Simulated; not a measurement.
Kinetic energies: the exact non-interacting value of the Kohn-Sham orbitals and orbital-free approximations, as 100 (|E| - |E exact|)/|E exact|, negative where the magnitude is too small. Species: Ar [Ar]; K4+ [Ne] 3s2 3p3; Rf3+ [Rn] 5f14 7s1; Rb36+ 1s1. All-electron calculation, non-relativistic Kohn-Sham, PBE, spin-polarised, spherical densities, point nucleus. Program: a radial shooting solver on a logarithmic mesh with Libxc functionals. Every spin shell is full or empty, so the densities are truly spherical. Functionals are evaluated on that one density, not self-consistently.

[
 {"functional": "exact (hartree)", "Ar": "526.733", "K4+": "593.953", "Rf3+": "34334.0", "Rb36+": "684.258"},
 {"functional": "Thomas-Fermi", "Ar": "-7.05", "K4+": "-7.04", "Rf3+": "-4.23", "Rb36+": "-8.23"},
 {"functional": "von Weizsacker", "Ar": "-41.56", "K4+": "-41.69", "Rf3+": "-67.60", "Rb36+": "0.00"},
 {"functional": "TF + vW", "Ar": "+51.39", "K4+": "+51.26", "Rf3+": "+28.17", "Rb36+": "+91.77"},
 {"functional": "TF + vW/9", "Ar": "-0.56", "K4+": "-0.56", "Rf3+": "-0.63", "Rb36+": "+2.88"},
 {"functional": "TF + vW/5", "Ar": "+4.64", "K4+": "+4.62", "Rf3+": "+2.25", "Rb36+": "+11.77"},
 {"functional": "LC94", "Ar": "+0.16", "K4+": "+0.14", "Rf3+": "+0.04", "Rb36+": "+2.36"},
 {"functional": "APBEK", "Ar": "+0.29", "K4+": "+0.26", "Rf3+": "+0.06", "Rb36+": "+2.20"},
 {"functional": "Perdew 92", "Ar": "-0.54", "K4+": "-0.55", "Rf3+": "-0.62", "Rb36+": "+2.90"},
 {"functional": "Pearson", "Ar": "-1.42", "K4+": "-1.45", "Rf3+": "-0.75", "Rb36+": "-2.22"},
 {"functional": "PG1", "Ar": "+23.47", "K4+": "+23.48", "Rf3+": "+11.22", "Rb36+": "+55.48"}
]

Cost: 4 timed runs behind this took 0.08 to 0.5 s of wall time each, on one thread (processor not recorded).
